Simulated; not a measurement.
Saddle point of C3H11FSi, closed shell (C₃H₁₀Si (C[SiH](C)C) + HF → C₃H₉FSi (C[Si](C)(C)F) + H₂; bonds formed: Si1–F7, H2–H6; bonds broken: Si1–H2, H6–F7), PBE0-D4/def2-TZVP structure:

```xyz
16
angstrom
Si 0.1444 0.1571 0.0226
H 1.8442 0.3519 0.3449
C 0.5592 -1.6802 0.1522
C -0.4185 0.4156 -1.7311
C -1.0156 0.5056 1.4338
H 1.5784 1.2492 0.2660
F 0.7109 2.0931 0.0716
H 1.2889 -1.9879 -0.6017
H 0.9599 -1.9397 1.1358
H -0.3510 -2.2699 -0.0040
H -0.9589 1.3560 -1.8412
H 0.4457 0.4489 -2.4003
H -1.0523 -0.4152 -2.0521
H -0.4551 0.5798 2.3696
H -1.7339 -0.3109 1.5441
H -1.5464 1.4467 1.2900
```

Energies are electronic, without zero-point energy. Barriers and step energies count from the start structure reached by relaxing down the imaginary mode; all methods use the PBE0-D4 structures, on which another method's saddle can fall below an end. Basis: def2-TZVPP, with def2-QZVPP for the basis limit; cores frozen in the correlated methods. B3LYP uses VWN-RPA correlation. Extrapolation: Hartree–Fock as exp(−7.88 √X), correlation as X^−2.97.

| method | barrier (eV) | step energy (eV) |
| --- | --- | --- |
| SPW92 | 0.933 | -1.044 |
| PBE-D4 | 1.202 | -1.119 |
| BLYP-D4 | 1.302 | -1.248 |
| r2SCAN-D4 | 1.258 | -1.278 |
| B97M-V | 1.389 | -1.281 |
| PBE0-D4 | ? | -1.141 |
| B3LYP-D4 | ? | -1.255 |
| r2SCAN0-D4 | 1.405 | -1.258 |
| BHLYP-D4 | 1.617 | -1.296 |
| CAM-B3LYP-D4 | 1.429 | -1.277 |
| wB97X-V | 1.434 | -1.248 |
| wB97M-V | 1.386 | -1.262 |
| B2PLYP | 1.481 | -1.267 |
| PBE-QIDH | 1.488 | -1.200 |
| RPA on PBE | 1.508 | -1.239 |
| HF | ? | -1.363 |
| MP2 | 1.477 | -1.259 |
| CCSD | 1.641 | -1.238 |
| CCSD(T) | 1.540 | -1.229 |

Q: Fill in the withheld barriers. (An estimate is asked for; the value comes from the calculation.)

A: The calculation gives: B3LYP-D4 1.432; HF 2.099; PBE0-D4 1.384 eV. Each is the energy of the saddle less that of the start structure, by the same method.

For comparison, the barrier by CCSD(T) at an estimated basis limit (MP2 extrapolated from triple and quadruple zeta, plus CCSD(T) − MP2 in triple zeta) is 1.498 eV.

The T1 diagnostic stays at or below 0.012.

For scale, one of the runs: CCSD(T)/def2-TZVPP, 320 basis functions, launched by `dft run in.yaml --threads 8 --pin off --events-out ev --progress --plain --max-ram 19148MiB`. Hardware: 8 CPU threads of an Arm Neoverse V1, shared host. Wall time 5.1 min; peak host memory 13 GiB.
